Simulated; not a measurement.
Reactions of C₂H₅BO₂, SMILES `COBC=O`.

Program: an electronic-structure code. Geometries: PBE0-D4/def2-TZVP. ΔE: electronic, gas phase. CBS: MP2 limit from def2 TZ/QZ plus the TZ coupled-cluster correction, frozen cores. Functionals use def2-TZVPP. For Br, Ge outer-core shells are correlated without core-valence functions, which leaves a few kJ/mol of doubt a bond. Scalar relativity is left out up to krypton. Each species was taken in one conformer, which may not be the lowest.

| reaction | CCSD(T)/CBS(def2) (kcal/mol) |
| --- | --- |
| `COBC=O` + `OB(O)S` → `O=COB(O)S` + `BOC` | -5.6 |
| `COBC=O` + `C[BH][GeH3]` → `CBBOC` + `O=[CH][GeH3]` | 11.4 |
| `COBC=O` + `[CH3][Al]([NH2])[SiH2][SiH3]` → `COB[SiH2][SiH3]` + `[CH3][Al]([NH2])[CH]=O` | 11.1 |
| `COBC=O` + `F[Si](F)(F)[SiH3]` → `COBF` + `O=C[Si](F)(F)[SiH3]` | ? |
| `COBC=O` + `C[SiH](N)Br` → `O=CBBr` + `CO[SiH](C)N` | 17.3 |

Question: Fill in the missing values. (Best estimate.)

Answer: Computed: `COBC=O` + `F[Si](F)(F)[SiH3]` → `COBF` + `O=C[Si](F)(F)[SiH3]`: +7.4 kcal/mol.

Largest T1 diagnostic: 0.015, for `O=COB(O)S`.

Wall-clock times of runs on species here: PBE0-D4/def2-TZVP vibrational analysis (11 runs), 28 s to 4.5 min each. They ran on 2 to 4 threads of various AMD EPYC, Arm Neoverse and Intel Xeon processors (where recorded). Some shared hosts; development build.
